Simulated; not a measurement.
Reaction (substitution at a C–N bond): `C/N=C/S` + `COB(O)S` → `COB(S)OC` + `N=CS`

Calculated with an electronic-structure code (gas phase, PBE0-D4/def2-TZVP geometries, no zero-point term in ΔE). CBS: MP2 limit from def2 TZ/QZ plus the TZ coupled-cluster correction, frozen cores. This one scheme is used for every species. DFT in def2-TZVPP. B3LYP here is the variant with VWN-RPA as its local correlation; programs differ in this. Each species was taken in one conformer, which may not be the lowest.

```json
{"level": "B3LYP-D4", "ΔE (kJ/mol)": "28.5"}
{"level": "MP2/def2-TZVPP", "ΔE (kJ/mol)": "34.4"}
```

**Question.** What does CCSD(T)/CBS give? (Estimate.)

**Answer.** The program gave: +31.3 kJ/mol. The listed levels differ from it by -2.8, 3.1 kJ/mol.

Largest T1 diagnostic among the species: 0.014.

In def2-TZVPP, CCSD(T) changes the Hartree–Fock value by +4.3 kJ/mol (the triples alone add +0.3 kJ/mol) and MP2 changes it by +9.1 kJ/mol.

CCSD(T)/CBS has its own doubt, a few kJ/mol and more with outer-core shells, so smaller differences from it don't rank the levels.

Wall time of a run on species here: PBE0-D4/def2-TZVP vibrational analysis, 2.2 min. It ran on 2 threads of Arm Neoverse V1. Shared host; development build.
